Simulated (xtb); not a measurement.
Species: [Zr(F)3] (charge 0, multiplicity 2).

**Question.** Give a relaxed geometry from GFN2-xTB run with xtb.

**Answer.** The relaxation ends at a trigonal planar minimum (no imaginary frequencies).
Z-matrix (Å, degrees):
```
Zr
F 1 1.8435
F 1 1.8435 2 120.00
F 1 1.8435 2 120.00 3 180.00
```
